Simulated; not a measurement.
Gas-phase electronic energies from the program, PBE0-D4/def2-TZVP geometries. CCSD(T)/CBS adds triple-zeta CCSD(T) − MP2 to the extrapolated MP2 energy (def2 sets, frozen cores). This one scheme is used for every species. DFT in def2-TZVPP. Elements past krypton have def2 core potentials. For Sn outer-core shells are correlated without core-valence functions, which leaves a few kJ/mol of doubt a bond. One conformer a species, not always the lowest.

Consider the ligand exchange at a B–C bond: `B[CH2][SnH2][F]` + `[OH][AlH][OH]` → `B[O][AlH][OH]` + `[CH3][SnH2][F]`.

Question: Is it downhill or uphill in electronic energy at CCSD(T)/CBS, and by how much? (Estimate.)

Answer: the program gave: Downhill: ΔE = -111.1 kJ/mol.

Question: What do these levels give: PBE-D4, r2SCAN-D4, B2PLYP, PBE, r2SCAN, PBE0, HF/def2-TZVPP, MP2/def2-TZVPP, CCSD(T)/def2-TZVPP, HF/def2-QZVPP, HF/CBS(def2), MP2/CBS(def2)? (Estimate.)

Answer: The calculation gave: PBE-D4 -106.7, r2SCAN-D4 -113.1, B2PLYP -120.7, PBE -108.8, r2SCAN -113.6, PBE0 -112.2, HF/def2-TZVPP -139.0, MP2/def2-TZVPP -111.5, CCSD(T)/def2-TZVPP -114.4, HF/def2-QZVPP -139.5, HF/CBS(def2) -139.6, MP2/CBS(def2) -108.2 kJ/mol.

Largest T1 diagnostic among the species: 0.014.

The D4 term adds +3.5 kJ/mol with B3LYP and +1.8 kJ/mol with PBE0; it sums over pairs of atoms, weighted by their polarisabilities, and B3LYP, whose exchange is more repulsive, gets the larger term. In def2-TZVPP, CCSD(T) changes the Hartree–Fock value by +24.7 kJ/mol (the triples alone add +3.3 kJ/mol) and MP2 changes it by +27.6 kJ/mol. From PBE to PBE0 (25 % exact exchange), in def2-TZVPP and without D4, ΔE moves by −3.4 kJ/mol.

B3LYP here is the variant with VWN-RPA as its local correlation; programs differ in this.

Wall-clock times of runs on species here (6 to 10 atoms): PBE-D4/def2-TZVPP single point (4 runs), 0.45 to 2.9 s each on 2 to 4 threads; r2SCAN-D4/def2-TZVPP single point (4 runs), 0.75 to 6 s each on 2 to 4 threads; CCSD(T)/def2-QZVPP single point, 23 s on 4 threads; PBE0-D4/def2-TZVP vibrational analysis (3 runs), 11 s to 2.4 min each on 2 to 4 threads. They ran on Intel Xeon 6975P-C or Intel Xeon Platinum 8259CL (where recorded). Some hosts were shared, so the times are rough. The program was a development build.
